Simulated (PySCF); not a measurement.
Structure problem from calculated spectra and properties.

Formula: C2H5FSe.

* UV, first state: lowest singlet excitation: 4.82 eV (257 nm, f = 0.003) [TDDFT B3LYP/def2-SVPD]
* Polarisability: 56.3 au [B3LYP/def2-SVPD]
* Dipole: 0.87 D [B3LYP/def2-SVPD]
* 1H NMR: chemical shifts (computed TMS as zero) by class: 4.23 (2 H), 2.49 (2 H), 1.38 (1 H) ppm [GIAO KT3/pcSseg-2]
* Rotational structure: rotational constants A, B, C: 26.721, 1.551, 1.510 GHz [PBE0-D3(BJ)/def2-SVP]
* 13C NMR: chemical shifts (computed TMS as zero) by class: 88.3 (1 C), 27.9 (1 C) ppm [GIAO KT3/pcSseg-2]
* Valence photoelectron: vertical ionisation energy: 9.32 eV [ΔSCF B3LYP/def2-SVPD]
* XPS: C1s 291.5, C1s 293.3, F1s 692.5 eV [ΔSCF SCAN, pcX-2 on the ionised atom, pcseg-1 elsewhere, spin-free X2C]
* Couplings: largest of the computed one-bond spin–spin couplings (means over like bonds): 19F–13C -248.1, 13C–1H +158.0 (×2), 13C–1H +149.5 (×2), 13C–13C +42.1 Hz [B3LYP/pcJ-1 (pcSseg-1 on Se)]

The electronic properties come from PySCF, for the isolated species, density fitting. Levels stand in brackets. NMR shifts are as computed; neighbouring signals can stand in another order in a measured spectrum. One conformer (not necessarily the lowest) at the PBE0-D3(BJ)/def2-SVP geometry, without solvent, vibrations or thermal averaging. The calculation (core ionisation apart) is non-relativistic and has no spin–orbit coupling, an omission that weighs most on selenium. Each NMR value is the plain mean over a class of atoms that symmetry, rotation or inversion makes alike.

Question: What is the compound? Reason from the data.

Answer: Numbering: `[F:1][CH2:2][CH2:3][SeH:4]`. 2 carbons fall into 2 classes; from least to most shielded: sp3 C–F carbon [C2] (88.3 ppm), sp3 carbon bound to selenium [C3] (27.9 ppm). Hydrogen classes from least to most shielded: 2 H on an sp3 C–F carbon, C2 (4.23 ppm), 2 H on an sp3 carbon bound to selenium, C3 (2.49 ppm, a mean of values up to 0.8 ppm apart in this geometry), 1 H on a selenium bonded to C and H, Se4 (1.38 ppm). The couplings run between: -248.1 Hz, alkyl fluorine [F1] and sp3 C–F carbon [C2]; +158.0 Hz, sp3 C–F carbon [C2] and its hydrogen (with 1 like pair); +149.5 Hz, sp3 carbon bound to selenium [C3] and its hydrogen (with 1 like pair); +42.1 Hz, sp3 C–F carbon [C2] and sp3 carbon bound to selenium [C3]. The core levels belong to: C1s 291.5 eV, sp3 carbon bound to selenium [C3]; C1s 293.3 eV, sp3 C–F carbon [C2]; F1s 692.5 eV, alkyl fluorine [F1]. No core level of Se was computed. S1 is mainly HOMO→LUMO (weight 0.98); the largest Löwdin shares of the orbital it empties are 0.77 on the selenium bonded to C and H, 0.10 on the sp3 carbon bound to selenium and 0.07 on the hydrogen on selenium, of the orbital it fills 0.56 on the selenium bonded to C and H, 0.16 on the hydrogen on selenium, 0.11 on the sp3 carbon bound to selenium and 0.05 on the sp3 C–F carbon. By its constants the optimised geometry is an asymmetric top. Structure: `FCC[SeH]`. The assignments are read from this structure; whether some other isomer fits the data as well wasn't checked. NMR values of atoms bound to Se lack the spin–orbit term that these neighbours bring.

Shape of the structure used: `[F:1][CH2:2][CH2:3][SeH:4]`: F1–C2–C3–Se4 -177°, H–Se4–C3–C2 -69°.

One-bond C–F couplings are unscaled; at this level they come out some 30 % too large in size.

Run times: 5 timed runs behind this (inputs of 9 atoms) took 10 to 23 s of wall time each (median 16 s), on one thread (processor not recorded). Among them: PBE0-D3(BJ)/def2-SVP geometry optimisation, 10 s; TDDFT B3LYP/def2-SVPD, 16 s; KT3/pcSseg-2 NMR shielding, 23 s. This isn't a like-for-like benchmark.
